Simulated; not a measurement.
Reactions of `C[Te][SiH](N)F`.

Computed with an electronic-structure code on PBE0-D4/def2-TZVP structures; ΔE is electronic, products minus reactants. CBS: MP2 limit from def2 TZ/QZ plus the TZ coupled-cluster correction, frozen cores. This one scheme is used for every species. Double bonds are as drawn, so ΔE can hold a change between cis and trans. Functionals use def2-TZVPP. B3LYP here is the variant with VWN-RPA as its local correlation; programs differ in this. def2 core potentials past Kr. For Te, W outer-core shells are correlated without core-valence functions, which leaves a few kJ/mol of doubt a bond. One conformer a species, not always the lowest.

| reaction | CCSD(T)/CBS(def2) (eV) |
| --- | --- |
| `C[Te][SiH](N)F` + `CO[SiH](C)N` → `CO[Si@@H](N)[Si@H](N)F` + dimethyl telluride | ? |
| `C[Te][SiH](N)F` + ethane → `CC[Te]C` + `N[SiH2]F` | 0.88 |
| `C[Te][SiH](N)F` + `CC[SiH2][SiH3]` → `N[SiH](F)[SiH2][SiH3]` + `CC[Te]C` | 0.80 |
| `C[Te][SiH](N)F` + `[CH3][W]([OH])(=[S])=[S]` → `C[Te][SiH](O)F` + `[CH3][W]([NH2])(=[S])=[S]` | ? |
| `C[Te][SiH](N)F` + BH₃ → `B[Te]C` + `N[SiH2]F` | -0.39 |
| `C[Te][SiH](N)F` + `C=CF` → `C[Te]/C=C/F` + `N[SiH2]F` | 0.84 |
| `C[Te][SiH](N)F` + `B/C=C/B` → `B[Te]C` + `B/C=C\[SiH](N)F` | -0.17 |
| `C[Te][SiH](N)F` + trifluoromethane → `C[Te]C(F)(F)F` + `N[SiH2]F` | 1.11 |

(1) Fill in the missing values. (Estimate.)

Largest T1 diagnostic: 0.022, for `[CH3][W]([OH])(=[S])=[S]`.

Results:

(1) Computed: `C[Te][SiH](N)F` + `CO[SiH](C)N` → `CO[Si@@H](N)[Si@H](N)F` + dimethyl telluride: +1.11 eV; `C[Te][SiH](N)F` + `[CH3][W]([OH])(=[S])=[S]` → `C[Te][SiH](O)F` + `[CH3][W]([NH2])(=[S])=[S]`: -0.28 eV.

Wall-clock times of runs on species here (4 to 16 atoms): PBE0-D4/def2-TZVPP single point (20 runs), 0.45 to 6 s each on 2 to 4 threads, plus one NVIDIA H100 GPU for 2 of the runs; PBE0-D4/def2-TZVP vibrational analysis (14 runs), 3.5 s to 3.7 min each on 2 to 4 threads, plus one NVIDIA H100 GPU for one of the runs. They ran on various AMD EPYC, Arm Neoverse and Intel Xeon processors (where recorded). Some hosts and some GPUs were shared, so the times are rough. The program was a development build.
